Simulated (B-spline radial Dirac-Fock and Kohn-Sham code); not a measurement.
# X-ray lines that fill the K vacancy in Th⁴⁺

System: Th⁴⁺ in the configuration [Xe] 4f14 5d10 6s2 6p6, inside a Watson sphere of charge -4 and radius 2.4 Å (a model of the Madelung potential; inside it an electron's potential energy is raised by 24.0 eV).

Input of the calculation (task.json; shells as n, l, electrons):

```json
{"items": [{
  "Z": 90,
  "q": 4,
  "cfg": [[1, 0, 2], [2, 0, 2], [2, 1, 6], [3, 0, 2], [3, 1, 6], [3, 2, 10], [4, 0, 2], [4, 1, 6], [4, 2, 10], [4, 3, 14], [5, 0, 2], [5, 1, 6], [5, 2, 10], [6, 0, 2], [6, 1, 6]],
  "A": 232,
  "rrms": 5.7848,
  "watson": [-4, 2.4],
  "do": ["binding", "quiet", "decay"],
  "holes": ["K", "L1", "L2", "L3", "M1", "M2", "M3", "M4", "M5", "N1", "N2", "N3", "N4", "N5", "N6", "N7"]
}]}
```

Run with: `python xray_run.py task.json out`

Calculated with a B-spline atomic structure program, using a relativistic independent-particle model: LDA orbitals of the hole state, radiative multipoles to third order, Auger rates from the Coulomb interaction with a continuum orbital, Dirac-Fock energies.

| line | multipole | energy (eV) | rate (s⁻¹) | share (%) |
| --- | --- | --- | --- | --- |
| K-L1 | M1 | 89164.6 | 1.23e+14 | 0.0973 |
| K-L2 | E1 | 89949.6 | 3.76e+16 | 29.7 |
| K-L3 | E1 | 93342.2 | 6.09e+16 | 48.2 |
| K-M1 | M1 | 104450.9 | 3.93e+13 | 0.0311 |
| K-M2 | E1 | 104804.6 | 6.88e+15 | 5.44 |
| K-M3 | E1 | 105588.7 | 1.35e+16 | 10.7 |
| K-M4 | E2 | 106149.3 | 2.33e+14 | 0.184 |
| K-M5 | E2 | 106308.0 | 2.69e+14 | 0.213 |
| K-N2 | E1 | 108464.9 | 1.71e+15 | 1.35 |
| K-N3 | E1 | 108668.8 | 3.46e+15 | 2.74 |
| K-N4 | E2 | 108923.6 | 6.72e+13 | 0.0532 |
| K-N5 | E2 | 108961.3 | 7.79e+13 | 0.0617 |
| K-O2 | E1 | 109407.2 | 4.00e+14 | 0.316 |
| K-O3 | E1 | 109453.5 | 8.08e+14 | 0.640 |
| K-P2 | E1 | 109620.1 | 7.91e+13 | 0.0626 |
| K-P3 | E1 | 109628.9 | 1.59e+14 | 0.126 |

The listed lines hold 100.0 % of the radiative rate. The radiative width is 83.2 eV in the length form and 85.1 eV in the velocity form; the two differ because the transition energies are not eigenvalue differences of the potential that gave the orbitals. Kα2/Kα1 is 0.617 and Kβ/Kα is 0.282.
